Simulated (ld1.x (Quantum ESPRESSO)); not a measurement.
LDA (PZ) TM dataset for astatine (At), scalar-relativistic all-electron reference.

Input for ld1.x (Quantum ESPRESSO) 7.5:

```
&input
   title='At', zed=85., rel=1, dft='PZ', iswitch=3,
   config='[Xe] 4f14 5d10 6s2 6p4.5 6d-2',
   nld=3, rlderiv=2.40, eminld=-4.0, emaxld=5.0, deld=0.02
 /
 &inputp
   pseudotype=2, tm=.true., lloc=-1, rcloc=1.70,
   nlcc=.true.,
   file_pseudopw='At.UPF', file_wfcaegen='ae.wfc', file_wfcncgen='nc.wfc', file_beta='beta', file_chi='chi'
 /
3
6S  1  0   2.00   0.00  1.45  1.45  0.0
6P  2  1   4.50   0.00  2.05  2.05  0.0
6D  3  2  -2.00   0.25  2.20  2.20  0.0
 &test
   configts(1)='6s2 6p4.5'
 /
```

Command:

```bash
ld1.x < At.in > At.out
```

The program printed (shortened: banner, matrices, multipoles, cross overlaps and the repeated all-electron block are left out):

```
Program LD1 v.7.5
     --------------------------- All-electron run ----------------------------

     At
     scalar relativistic calculation

     atomic number is 85.00
     dft =PZ   lsd =0 sic =0 latt =0  beta=0.20 tr2=1.0E-14
     Exchange-correlation= PZ
                           (   1   1   0   0   0   0   0)
     mesh =1285 r(mesh) = 100.21809 a.u. xmin = -7.00 dx = 0.01250
     1 Ry =  13.60569312 eV, c = 137.03599908

     n l     nl                  e(Ry)          e(Ha)          e(eV)
     1 0     1S 1( 2.00)     -7046.7069     -3523.3534    -95875.3313
     2 0     2S 1( 2.00)     -1277.8477      -638.9239    -17386.0043
     2 1     2P 1( 6.00)     -1086.9209      -543.4604    -14788.3119
     3 0     3S 1( 2.00)      -311.9966      -155.9983     -4244.9306
     3 1     3P 1( 6.00)      -257.8564      -128.9282     -3508.3154
     4 0     4S 1( 2.00)       -73.6695       -36.8347     -1002.3242
     4 1     4P 1( 6.00)       -55.9411       -27.9706      -761.1178
     3 2     3D 1(10.00)      -205.1738      -102.5869     -2791.5320
     5 0     5S 1( 2.00)       -14.0444        -7.0222      -191.0839
     5 1     5P 1( 6.00)        -8.9120        -4.4560      -121.2542
     4 2     4D 1(10.00)       -36.2264       -18.1132      -492.8859
     4 3     4F 1(14.00)       -14.6422        -7.3211      -199.2176
     5 2     5D 1(10.00)        -3.2388        -1.6194       -44.0660
     6 0     6S 1( 2.00)        -1.7488        -0.8744       -23.7942
     6 1     6P 1( 4.50)        -0.7834        -0.3917       -10.6583

     final scf error:  8.1E-15 reached in  25 iterations

     Etot =  -45711.608748 Ry,  -22855.804374 Ha, -621938.120780 eV

     Ekin =   52245.590755 Ry,   26122.795378 Ha,  710837.474848 eV
     Encl = -114567.561777 Ry,  -57283.780888 Ha,-1558771.087387 eV
     Eh   =   17408.568986 Ry,    8704.284493 Ha,  236855.647338 eV
     Exc  =    -798.206712 Ry,    -399.103356 Ha,  -10860.155578 eV

     normalization and overlap integrals

     s(1S/1S) =  1.000000  <r> =   0.0153  <r2> =    0.0003  r(max) =   0.0093
     s(2S/2S) =  1.000000  <r> =   0.0643  <r2> =    0.0049  r(max) =   0.0541
     s(2P/2P) =  1.000000  <r> =   0.0588  <r2> =    0.0042  r(max) =   0.0454
     s(3S/3S) =  1.000000  <r> =   0.1660  <r2> =    0.0315  r(max) =   0.1526
     s(3P/3P) =  1.000000  <r> =   0.1686  <r2> =    0.0330  r(max) =   0.1545
     s(4S/4S) =  1.000000  <r> =   0.3634  <r2> =    0.1490  r(max) =   0.3438
     s(4P/4P) =  1.000000  <r> =   0.3887  <r2> =    0.1716  r(max) =   0.3660
     s(3D/3D) =  1.000000  <r> =   0.1529  <r2> =    0.0273  r(max) =   0.1249
     s(5S/5S) =  1.000000  <r> =   0.7878  <r2> =    0.6946  r(max) =   0.7370
     s(5P/5P) =  1.000000  <r> =   0.8946  <r2> =    0.9008  r(max) =   0.8145
     s(4D/4D) =  1.000000  <r> =   0.4066  <r2> =    0.1906  r(max) =   0.3706
     s(4F/4F) =  1.000000  <r> =   0.4178  <r2> =    0.2072  r(max) =   0.3270
     s(5D/5D) =  1.000000  <r> =   1.1227  <r2> =    1.4476  r(max) =   0.9703
     s(6S/6S) =  1.000000  <r> =   1.9325  <r2> =    4.2031  r(max) =   1.7029
     s(6P/6P) =  1.000000  <r> =   2.5433  <r2> =    7.3764  r(max) =   2.1326

     ------------------------ End of All-electron run ------------------------

     --------------------- Generating NC pseudopotential ---------------------

      Generating local potential from pseudized AE potential:
      Matching radius rcloc =   1.7000

      Local pseudo, rcloc= 1.703 Estimated cut-off energy=     8.57 Ry

      Computing core charge for nlcc:

       r > 1.56 : true rho core
       r < 1.56 : rho core = a sin(br)/r    a=   7.39  b=   1.73

      Integrated core pseudo-charge :   8.66

      Wfc   6S  rcut= 1.466  Using Troullier-Martins method

      Wfc   6P  rcut= 2.029  Using Troullier-Martins method

      Wfc   6D  rcut= 2.187  Using Troullier-Martins method

     ------------------- End of pseudopotential generation -------------------

     Computing logarithmic derivative in   2.40156
     Computing logarithmic derivative in   2.40156
     Computing the partial wave expansion
     R is outside the sphere for l=    0 j= 0.00
     R is outside the sphere for l=    1 j= 0.00
     R is outside the sphere for l=    2 j= 0.00

     ---------------------- Testing the pseudopotential ----------------------

     At
     scalar relativistic calculation

     atomic number is 85.00   valence charge is  7.00
     dft =PZ   lsd =0 sic =0 latt =0  beta=0.20 tr2=1.0E-14
     mesh =1285 r(mesh) = 100.21809 xmin = -7.00 dx = 0.01250

     n l     nl             e AE (Ry)        e PS (Ry)    De AE-PS (Ry)
     1 0     6S   1( 2.00)       -1.74884       -1.74884       -0.00000
     2 1     6P   1( 4.50)       -0.78337       -0.78337        0.00000

     eps = 4.5E-16  iter =  4

     Etot =  -45711.608748 Ry,  -22855.804374 Ha, -621938.120780 eV
     Etotps =   -32.761716 Ry,     -16.380858 Ha,    -445.745857 eV

     Ekin =       5.710640 Ry,       2.855320 Ha,      77.697210 eV
     Encl =     -44.915036 Ry,     -22.457518 Ha,    -611.100194 eV
     Ehrt =      16.135195 Ry,       8.067597 Ha,     219.530506 eV
     Ecxc =     -15.675888 Ry,      -7.837944 Ha,    -213.281321 eV
     (Ecc =     -10.356225 Ry,      -5.178112 Ha,    -140.903613 eV)
     Epseu=       5.983373 Ry,       2.991687 Ha,      81.407942 eV

     ---------------------- End of pseudopotential test ----------------------
```

Note: ghost state, extra bound levels that the all-electron valence spectrum of the same l lacks: s at -64.1 eV. A true bound ghost makes a file unfit for plane-wave use.

Generation and configuration tests took about 3.2 s on one core of a shared server CPU.

Transferability test of the new file with ld1.x, input:

```
&input
   title='At', zed=85., rel=1, dft='PZ', iswitch=2,
   config='[Xe] 4f14 5d10 6s2 6p4.5 6d-2'
 /
 &test
   file_pseudo='At.UPF', nconf=10,
   configts(1)='6s2 6p4.5',
   configts(2)='6s2 6p5',
   configts(3)='6s2 6p4',
   configts(4)='6s2 6p3',
   configts(5)='6s2 6p1',
   configts(6)='6s1 6p6',
   configts(7)='6s1 6p5',
   configts(8)='6s2 6p2',
   configts(9)='6s2 6p4.5', lsdts(9)=1,
   configts(10)='6s2 6p5', lsdts(10)=1
 /
```

```bash
ld1.x < At.test.in > At.test.out
```

Pseudopotential blocks of its output, shortened (energy terms left out):

```
     ---------------------- Testing the pseudopotential ----------------------

     n l     nl             e AE (Ry)        e PS (Ry)    De AE-PS (Ry)
     1 0     6S   1( 2.00)       -1.74884       -1.74884       -0.00000
     2 1     6P   1( 4.50)       -0.78337       -0.78337        0.00000

     eps = 7.9E-16  iter =  4

     Etot =  -45711.608748 Ry,  -22855.804374 Ha, -621938.120780 eV
     Etotps =   -32.761716 Ry,     -16.380858 Ha,    -445.745857 eV

     ---------------------- End of pseudopotential test ----------------------

          ---------------------- Testing the pseudopotential ----------------------

     n l     nl             e AE (Ry)        e PS (Ry)    De AE-PS (Ry)
     1 0     6S   1( 2.00)       -1.44522       -1.44615        0.00094
     2 1     6P   1( 5.00)       -0.50378       -0.50426        0.00048

     eps = 5.8E-15  iter = 10

     Etot =  -45711.929594 Ry,  -22855.964797 Ha, -621942.486113 eV
     Etotps =   -33.082843 Ry,     -16.541422 Ha,    -450.115010 eV
     dEtot_ae =      -0.320846 Ry
     dEtot_ps =      -0.321127 Ry,   Delta E=       0.000281 Ry

     ---------------------- End of pseudopotential test ----------------------

          ---------------------- Testing the pseudopotential ----------------------

     n l     nl             e AE (Ry)        e PS (Ry)    De AE-PS (Ry)
     1 0     6S   1( 2.00)       -2.07150       -2.07036       -0.00115
     2 1     6P   1( 4.00)       -1.08031       -1.07973       -0.00058

     eps = 1.5E-15  iter =  9

     Etot =  -45711.143738 Ry,  -22855.571869 Ha, -621931.793996 eV
     Etotps =   -32.296606 Ry,     -16.148303 Ha,    -439.417705 eV
     dEtot_ae =       0.465010 Ry
     dEtot_ps =       0.465111 Ry,   Delta E=      -0.000101 Ry

     ---------------------- End of pseudopotential test ----------------------

          ---------------------- Testing the pseudopotential ----------------------

     n l     nl             e AE (Ry)        e PS (Ry)    De AE-PS (Ry)
     1 0     6S   1( 2.00)       -2.76349       -2.75987       -0.00362
     2 1     6P   1( 3.00)       -1.71722       -1.71581       -0.00141

     eps = 9.2E-15  iter = 16

     Etot =  -45709.750058 Ry,  -22854.875029 Ha, -621912.832014 eV
     Etotps =   -30.903311 Ry,     -15.451656 Ha,    -420.460968 eV
     dEtot_ae =       1.858690 Ry
     dEtot_ps =       1.858405 Ry,   Delta E=       0.000285 Ry

     ---------------------- End of pseudopotential test ----------------------

          ---------------------- Testing the pseudopotential ----------------------

     n l     nl             e AE (Ry)        e PS (Ry)    De AE-PS (Ry)
     1 0     6S   1( 2.00)       -4.29023       -4.28986       -0.00037
     2 1     6P   1( 1.00)       -3.12280       -3.13526        0.01246  !

     eps = 7.0E-16  iter =  8

     Etot =  -45704.937588 Ry,  -22852.468794 Ha, -621847.355034 eV
     Etotps =   -26.084360 Ry,     -13.042180 Ha,    -354.895801 eV
     dEtot_ae =       6.671159 Ry
     dEtot_ps =       6.677356 Ry,   Delta E=      -0.006197 Ry

     ---------------------- End of pseudopotential test ----------------------

          ---------------------- Testing the pseudopotential ----------------------

     n l     nl             e AE (Ry)        e PS (Ry)    De AE-PS (Ry)
     1 0     6S   1( 1.00)       -1.51547       -1.51659        0.00112
     2 1     6P   1( 6.00)       -0.54854       -0.54766       -0.00087

     eps = 3.4E-17  iter =  9

     Etot =  -45710.975441 Ry,  -22855.487721 Ha, -621929.504205 eV
     Etotps =   -32.127094 Ry,     -16.063547 Ha,    -437.111378 eV
     dEtot_ae =       0.633307 Ry
     dEtot_ps =       0.634623 Ry,   Delta E=      -0.001316 Ry

     ---------------------- End of pseudopotential test ----------------------

          ---------------------- Testing the pseudopotential ----------------------

     n l     nl             e AE (Ry)        e PS (Ry)    De AE-PS (Ry)
     1 0     6S   1( 1.00)       -2.14586       -2.14279       -0.00307
     2 1     6P   1( 5.00)       -1.13178       -1.12911       -0.00267

     eps = 6.8E-15  iter = 10

     Etot =  -45710.141165 Ry,  -22855.070582 Ha, -621918.153299 eV
     Etotps =   -31.294128 Ry,     -15.647064 Ha,    -425.778308 eV
     dEtot_ae =       1.467583 Ry
     dEtot_ps =       1.467588 Ry,   Delta E=      -0.000005 Ry

     ---------------------- End of pseudopotential test ----------------------

          ---------------------- Testing the pseudopotential ----------------------

     n l     nl             e AE (Ry)        e PS (Ry)    De AE-PS (Ry)
     1 0     6S   1( 2.00)       -3.50630       -3.50130       -0.00500
     2 1     6P   1( 2.00)       -2.40121       -2.40161        0.00040

     eps = 9.2E-15  iter = 19

     Etot =  -45707.695408 Ry,  -22853.847704 Ha, -621884.877079 eV
     Etotps =   -28.848503 Ry,     -14.424252 Ha,    -392.503880 eV
     dEtot_ae =       3.913340 Ry
     dEtot_ps =       3.913213 Ry,   Delta E=       0.000127 Ry

     ---------------------- End of pseudopotential test ----------------------

          ---------------------- Testing the pseudopotential ----------------------

     n l     nl             e AE (Ry)        e PS (Ry)    De AE-PS (Ry)
     1 0     6S   1( 1.00)       -1.77058       -1.77135        0.00077
     2 1     6P   1( 3.00)       -0.80685       -0.80716        0.00032
     1 0     6S   2( 1.00)       -1.72147       -1.72109       -0.00038
     2 1     6P   2( 1.50)       -0.75429       -0.75416       -0.00013

     eps = 1.4E-15  iter =  9

     Etot =  -45711.628359 Ry,  -22855.814179 Ha, -621938.387599 eV
     Etotps =   -32.781510 Ry,     -16.390755 Ha,    -446.015162 eV
     dEtot_ae =      -0.019611 Ry
     dEtot_ps =      -0.019794 Ry,   Delta E=       0.000183 Ry

     ---------------------- End of pseudopotential test ----------------------

          ---------------------- Testing the pseudopotential ----------------------

     n l     nl             e AE (Ry)        e PS (Ry)    De AE-PS (Ry)
     1 0     6S   1( 1.00)       -1.45939       -1.46075        0.00136
     2 1     6P   1( 3.00)       -0.51883       -0.51951        0.00068
     1 0     6S   2( 1.00)       -1.42856       -1.42919        0.00063
     2 1     6P   2( 2.00)       -0.48638       -0.48670        0.00032

     eps = 7.2E-15  iter = 11

     Etot =  -45711.937689 Ry,  -22855.968844 Ha, -621942.596253 eV
     Etotps =   -33.091033 Ry,     -16.545517 Ha,    -450.226441 eV
     dEtot_ae =      -0.328941 Ry
     dEtot_ps =      -0.329317 Ry,   Delta E=       0.000376 Ry

     ---------------------- End of pseudopotential test ----------------------
```
